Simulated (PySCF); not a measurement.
Field gradients from PBE0/pcSseg-1 densities (PySCF, non-relativistic) at GFN2-xTB geometries, isolated species, one conformer each; χzz is the principal value of largest magnitude, with Q(14N) = 0.02044 b. GFN2-xTB bond lengths can be off by several hundredths of an ångström, more for odd bonds, and the gradients follow them. With a basis this small, the couplings can be 20 % off.

Question: These 14N couplings (χzz in MHz, η) are listed in rising order: (-6.713, 0.45); (-5.750, 0.05); (-5.315, 0.16); (-4.837, 0.31); (-4.609, 0.13); (-3.198, 0.44). Assign them to: N8 (imine nitrogen) in `[N:1]#[C:2][CH2:3][CH:4]1[CH2:5][CH2:6][C:7](=[NH:8])[CH2:9][CH2:10]1`; N5 (hydrazine nitrogen) in `[CH3:1][SiH:2]([CH3:3])[NH:4][NH:5][CH:6]1[CH2:7][CH2:8]1`; N5 (enamine nitrogen) in `[CH2:1]=[C:2]([SiH2:3][NH2:4])[N:5]([CH3:6])[CH2:7][CH3:8]`; N5 (pyrrole-type nitrogen) in `[CH3:1][c:2]1[cH:3][n:4][n:5]([CH:6]2[CH2:7][CH2:8][CH2:9]2)[cH:10]1`; N7 (primary amine nitrogen) in `[CH2:1]=[C:2]1[CH:3]=[CH:4][C:5]([CH2:6][NH2:7])=[C:8]1[CH2:9][NH2:10]`; the amide nitrogen of `CC(=O)[C@@H]1C[C@H]1NC=O`.

Answer: -6.713 MHz, η 0.45: N5 (hydrazine nitrogen) in `[CH3:1][SiH:2]([CH3:3])[NH:4][NH:5][CH:6]1[CH2:7][CH2:8]1`; -5.750 MHz, η 0.05: N5 (enamine nitrogen) in `[CH2:1]=[C:2]([SiH2:3][NH2:4])[N:5]([CH3:6])[CH2:7][CH3:8]`; -5.315 MHz, η 0.16: N7 (primary amine nitrogen) in `[CH2:1]=[C:2]1[CH:3]=[CH:4][C:5]([CH2:6][NH2:7])=[C:8]1[CH2:9][NH2:10]`; -4.837 MHz, η 0.31: N8 (imine nitrogen) in `[N:1]#[C:2][CH2:3][CH:4]1[CH2:5][CH2:6][C:7](=[NH:8])[CH2:9][CH2:10]1`; -4.609 MHz, η 0.13: the amide nitrogen of `CC(=O)[C@@H]1C[C@H]1NC=O`; -3.198 MHz, η 0.44: N5 (pyrrole-type nitrogen) in `[CH3:1][c:2]1[cH:3][n:4][n:5]([CH:6]2[CH2:7][CH2:8][CH2:9]2)[cH:10]1`.

All sites together:

```
nucleus                                                                                                   site  Vzz (au)     η  χzz (MHz)
    14N           N8 (imine nitrogen) in [N:1]#[C:2][CH2:3][CH:4]1[CH2:5][CH2:6][C:7](=[NH:8])[CH2:9][CH2:10]1    -1.007  0.31     -4.837
    14N                   N5 (hydrazine nitrogen) in [CH3:1][SiH:2]([CH3:3])[NH:4][NH:5][CH:6]1[CH2:7][CH2:8]1    -1.398  0.45     -6.713
    14N                    N5 (enamine nitrogen) in [CH2:1]=[C:2]([SiH2:3][NH2:4])[N:5]([CH3:6])[CH2:7][CH3:8]    -1.197  0.05     -5.750
    14N     N5 (pyrrole-type nitrogen) in [CH3:1][c:2]1[cH:3][n:4][n:5]([CH:6]2[CH2:7][CH2:8][CH2:9]2)[cH:10]1    -0.666  0.44     -3.198
    14N  N7 (primary amine nitrogen) in [CH2:1]=[C:2]1[CH:3]=[CH:4][C:5]([CH2:6][NH2:7])=[C:8]1[CH2:9][NH2:10]    -1.107  0.16     -5.315
    14N                                                         the amide nitrogen of CC(=O)[C@@H]1C[C@H]1NC=O    -0.960  0.13     -4.609
```

Timing: 6 timed runs behind this (PBE0/pcSseg-1 NMR shielding; inputs of 18 to 22 atoms) took 34 s to 4.3 min of wall time each (median 88 s), on one thread of various Arm Neoverse and Intel Xeon processors (where recorded). Some hosts were shared, so the times are rough.
